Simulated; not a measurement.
`C[CH](C)[AlH][SH]` → `[AlH2][SH]` + `C=CC`  (β-hydride elimination)

Calculated with an electronic-structure code (gas phase, PBE0-D4/def2-TZVP geometries, no zero-point term in ΔE). CBS: MP2 limit from def2 TZ/QZ plus the TZ coupled-cluster correction, frozen cores. This one scheme is used for every species. DFT in def2-TZVPP. Each species was taken in one conformer, which may not be the lowest.

**Question.** Is it downhill or uphill in electronic energy at CCSD(T)/CBS, and by how much? (Estimate.)

**Answer.** The calculation gave: Uphill: ΔE = +116.9 kJ/mol.

**Question.** What do these levels give: BHLYP-D4, CAM-B3LYP-D4, ωB97M-V, revPBE, CAM-B3LYP, MP2/def2-QZVPP? (Estimate.)

**Answer.** The calculation gave: BHLYP-D4 115.6, CAM-B3LYP-D4 114.5, ωB97M-V 120.0, revPBE 93.0, CAM-B3LYP 103.5, MP2/def2-QZVPP 128.2 kJ/mol.

**Question.** What do rigid-rotor, harmonic-oscillator terms from PBE0-D4/def2-TZVP frequencies (298.15 K, 1 bar) make of the CCSD(T)/CBS value? (An estimate is asked.)

**Answer.** The calculation gave: ΔZPE = -18.2 kJ/mol, ΔH = +100.3 kJ/mol, ΔS = 156 J/(mol·K), ΔG = +53.8 kJ/mol. Modes under 50 cm⁻¹ make the entropy rough.

Largest T1 diagnostic among the species: 0.011.

In def2-TZVPP, CCSD(T) changes the Hartree–Fock value by +39.7 kJ/mol (the triples alone add +3.0 kJ/mol) and MP2 changes it by +52.2 kJ/mol. From PBE to PBE0 (25 % exact exchange), in def2-TZVPP and without D4, ΔE moves by +9.0 kJ/mol.

Wall times of runs on species here (5 to 14 atoms): PBE0-D4/def2-TZVPP single point (3 runs), 1.2 to 4.7 s each on 2 to 4 threads; B3LYP-D4/def2-TZVPP single point (3 runs), 1.4 to 8 s each on 2 to 4 threads; PBE0-D4/def2-TZVP relaxation (3 runs), 9 to 32 s each on 2 to 4 threads; CCSD(T)/def2-QZVPP single point, 59 s on 2 threads. The processor was Arm Neoverse V1 (where recorded). Some hosts were shared with other jobs. The program was a development build.
